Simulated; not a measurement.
# One elementary step

Start structure (CH$_{5}$AlF$_{2}$O, closed shell), relaxed at PBE0-D4/def2-TZVP:

```xyz
10
angstrom
Al -0.5079 0.1738 -1.1141
O 0.9985 0.5726 -1.7538
F -1.1487 -1.3270 -1.3373
F -1.5101 1.3869 -0.6519
H 0.8087 0.3615 0.7207
C 0.1151 -0.1417 1.4079
H 1.5409 -0.0497 -2.2341
H -0.4584 0.6048 1.9509
H -0.5728 -0.8502 0.9289
H 0.7347 -0.7308 2.0827
```

The step: AlHOF₂ ([OH][Al]([F])[F]) + CH₄ → CH₃AlF₂ ([CH3][Al]([F])[F]) + H₂O (still joined by a long Al–O bond); bonds formed: Al1–C6, O2–H5; bonds broken: H5–C6; bonds weakened to dative contacts: Al1–O2. Computed with an electronic-structure code (basis: def2-TZVPP and def2-QZVPP); correlated methods freeze the cores. Extrapolation: Hartree–Fock as exp(−7.88 √X), correlation as X^−2.97. Energies below are by CCSD(T) at an estimated basis limit (MP2 extrapolated from triple and quadruple zeta, plus CCSD(T) − MP2 in triple zeta).

(1) What are the electronic barrier and the energy of the step, from the start structure to the end structure? (To be estimated.)

The T1 diagnostic stays at or below 0.012.

## Answers

(1) Computed: Barrier 33.22 kcal/mol; step energy 10.37 kcal/mol (uphill); reverse barrier, their difference, 22.85 kcal/mol. Barrier and step energy count from the start structure, the reverse barrier from the end structure.

The saddle point: One imaginary mode of 1258i cm⁻¹.
| pair | start (Å) | saddle (Å) | end (Å) |
| --- | --- | --- | --- |
| Al1–C6 | 2.62 | 2.08 | 1.94 |
| O2–H5 | 2.49 | 1.22 | 0.96 |
| Al1–O2 | 1.68 | 1.82 | 1.98 |
| H5–C6 | 1.10 | 1.47 | 3.10 |

Zero-point energy (harmonic, PBE0-D4): ZPE is 41.06 kcal/mol at the start and 38.94 kcal/mol at the saddle, so the barrier goes from 33.22 to 31.10 kcal/mol.

Labels in which every atom is bracketed show which atoms are joined, not bond orders.

For scale, one of the runs: CCSD(T)/def2-TZVPP, 236 basis functions, launched by `dft run in.yaml --threads 4 --pin off --events-out ev --progress --plain --max-ram 9574MiB`. The run took 3.9 min on 4 CPU threads of an AMD EPYC (shared host), with 4.6 GiB of host memory at its peak.
